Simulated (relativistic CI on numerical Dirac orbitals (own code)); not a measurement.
## Slater and spin-orbit integrals, Bk LXIV

Method of calculation: Dirac-Coulomb-Breit CI, KLI orbitals optimised for each configuration, model QED (radiative potential, 1s self-energy scaled to tabulated hydrogen-like ionisation energies), unscaled Slater integrals (own radial code, finite nucleus).

Slater integrals F^k, G^k are unscaled and averaged over j, outside the closed core [Ar] 3d10; ζ comes from projecting the Hamiltonian with its Breit term on Σ l·s of the shell.

- 4s2 4p4: F^2(4p,4p) = 359160, ζ(4p) = 2.2154e+06 cm⁻¹; <r>(4p) = 0.2784, <r^2>(4p) = 0.08821 (bohr units).
- 4s2 4p3 4d: F^2(4p,4p) = 359110, ζ(4p) = 2.2174e+06, F^2(4p,4d) = 355720, G^1(4p,4d) = 434540, G^3(4p,4d) = 279500, ζ(4d) = 263910 cm⁻¹; <r>(4p) = 0.2784, <r^2>(4p) = 0.08823, <r>(4d) = 0.2769, <r^2>(4d) = 0.08788 (bohr units).
- 4s 4p5: G^1(4s,4p) = 469160, ζ(4p) = 2.2142e+06 cm⁻¹; <r>(4s) = 0.2666, <r^2>(4s) = 0.08025, <r>(4p) = 0.2784, <r^2>(4p) = 0.08822 (bohr units).

Averages of the first 10 configurations, taken without configuration mixing, which lowers the lowest level and can move excited configurations by several eV; other configurations of the list can lie among them:

```json
{"Configuration": "4s2 4p4", "Parity": "even", "States": "15", "Average energy above the lowest level (eV)": "278.6"}
{"Configuration": "4s2 4p3 4d", "Parity": "odd", "States": "200", "Average energy above the lowest level (eV)": "710.9"}
{"Configuration": "4s 4p5", "Parity": "odd", "States": "12", "Average energy above the lowest level (eV)": "734.3"}
{"Configuration": "4p6", "Parity": "even", "States": "1", "Average energy above the lowest level (eV)": "1206.2"}
{"Configuration": "4s2 4p3 4f", "Parity": "even", "States": "280", "Average energy above the lowest level (eV)": "1031.1"}
{"Configuration": "4s 4p4 4d", "Parity": "even", "States": "300", "Average energy above the lowest level (eV)": "1159.6"}
{"Configuration": "4s 4p4 4f", "Parity": "odd", "States": "420", "Average energy above the lowest level (eV)": "1480.0"}
{"Configuration": "4s2 4p2 4d 4f", "Parity": "odd", "States": "2100", "Average energy above the lowest level (eV)": "1464.6"}
{"Configuration": "4s 4p3 4d2", "Parity": "odd", "States": "1800", "Average energy above the lowest level (eV)": "1589.5"}
{"Configuration": "4p5 4d", "Parity": "odd", "States": "60", "Average energy above the lowest level (eV)": "1624.4"}
```

Time and hardware: the calculation behind this took 2.5 s of wall time on one thread of Arm Neoverse V1. The host was shared, so the time is rough.
